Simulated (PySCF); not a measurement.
## Ionisation energy of Es+ by level of theory

Es+ [Rn] 5f11 7s1 (high-spin determinant) → Es(2+) [Rn] 5f11 (high-spin determinant), as a difference of total energies. Calculation: PySCF 2.14, in cc-pVDZ-X2C; scalar relativity by spin-free X2C-1e. Correlated levels: valence: [Xe] 4f14 5d10 frozen. The calculations carry no spin-orbit coupling.

| method | ionisation energy (eV) |
| --- | --- |
| UHF | 11.382 |
| MP2 (valence) | 12.346 |
| SCS-MP2 (valence) | 12.128 |
| CCSD (valence) | 12.108 |
| CCSD(T) (valence) | 12.189 |

Task: How much does correlation contribute at CCSD(T) (valence)?

Result: 12.189 − (11.382) = 0.807 eV, measured against UHF.

Errors of the correlated levels include the incompleteness of this basis and the frozen core.

One determinant can mix LS terms or lose the atom's symmetry, so its energy needn't be that of a pure term.

For comparison: 12.2 ± 0.4 eV (semi-empirical (NIST evaluation); NIST Atomic Spectra Database, ionization energies).
